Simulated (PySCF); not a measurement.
Isomers of C8H12, mass 108.094 u with the commonest isotopes. Theory: PBE0/def2-SVPD in PySCF (dipole) on a GFN2-xTB geometry, gas phase. One conformer each, none proved a minimum here; rigid rotors.

Problem. Order these by rotational constant C, largest first.
A. `C#CC(=C)C(C)(C)C`
B. `[CH2:1]=[C:2](/[CH:3]=[CH:4]/[CH3:5])[CH:6]1[CH2:7][CH2:8]1` with C1–C2–C3–C4 -178°, C1–C2–C6–C7 35°
C. `[CH2:1]=[CH:2]/[CH:3]=[CH:4]/[CH2:5][CH2:6][CH:7]=[CH2:8]` with C1–C2–C3–C4 179°, C3–C4–C5–C6 -120°, C4–C5–C6–C7 67°, C5–C6–C7–C8 120°
D. `[CH3:1][CH2:2][C:3]1=[CH:4][CH:5]=[CH:6][CH2:7][CH2:8]1` with C1–C2–C3–C4 -111°, C3–C4–C5–C6 15°, C5–C6–C7–C8 -32°, C6–C7–C8–C3 46°, C2–C3–C8–C7 150°

Solution. A (1392 MHz), D (1172 MHz), B (995.0 MHz), C (743.1 MHz).

Problem. Order these by radius of gyration √(Σ m r²/M), largest first.
A. `[CH3:1][CH2:2][C:3]1=[CH:4][CH:5]=[CH:6][CH2:7][CH2:8]1` with C1–C2–C3–C4 -111°, C3–C4–C5–C6 15°, C5–C6–C7–C8 -32°, C6–C7–C8–C3 46°, C2–C3–C8–C7 150°
B. `C#CC(=C)C(C)(C)C`
C. `[CH2:1]=[C:2](/[CH:3]=[CH:4]/[CH3:5])[CH:6]1[CH2:7][CH2:8]1` with C1–C2–C3–C4 -178°, C1–C2–C6–C7 35°
D. `[CH2:1]=[CH:2]/[CH:3]=[CH:4]/[CH2:5][CH2:6][CH:7]=[CH2:8]` with C1–C2–C3–C4 179°, C3–C4–C5–C6 -120°, C4–C5–C6–C7 67°, C5–C6–C7–C8 120°

Solution. D (2.547 Å), C (2.197 Å), A (2.046 Å), B (1.967 Å).

Problem. Order these by rotational constant B, smallest first.
A. `C#CC(=C)C(C)(C)C`
B. `[CH3:1][CH2:2][C:3]1=[CH:4][CH:5]=[CH:6][CH2:7][CH2:8]1` with C1–C2–C3–C4 -111°, C3–C4–C5–C6 15°, C5–C6–C7–C8 -32°, C6–C7–C8–C3 46°, C2–C3–C8–C7 150°
C. `[CH2:1]=[CH:2]/[CH:3]=[CH:4]/[CH2:5][CH2:6][CH:7]=[CH2:8]` with C1–C2–C3–C4 179°, C3–C4–C5–C6 -120°, C4–C5–C6–C7 67°, C5–C6–C7–C8 120°
D. `[CH2:1]=[C:2](/[CH:3]=[CH:4]/[CH3:5])[CH:6]1[CH2:7][CH2:8]1` with C1–C2–C3–C4 -178°, C1–C2–C6–C7 35°

Solution. C (841.2 MHz), D (1290 MHz), B (1419 MHz), A (1708 MHz).

```tsv
SMILES	point group	Ia (u·Å²)	Ib (u·Å²)	Ic (u·Å²)	κ	μa (D)	μb (D)	μc (D)
CCC1=CC=CCC1	C1	117.78	356.13	431.23	-0.84	0.41	0.51	0.09
C=C(/C=C/C)C1CC1	C1	143.95	391.68	507.92	-0.77	0.32	0.56	0.08
C=C/C=C/CCC=C	C1	121.32	600.80	680.09	-0.94	0.27	0.52	0.05
C#CC(=C)C(C)(C)C	Cs	177.10	295.97	363.10	-0.57	0.50	0.06	0.00
```

Timing: 4 timed runs behind this (TDDFT PBE0/def2-SVPD; inputs of 20 atoms) needed 45 to 88 s of wall time each, on one thread of various Arm Neoverse and Intel Xeon processors. The hosts were shared with other jobs.
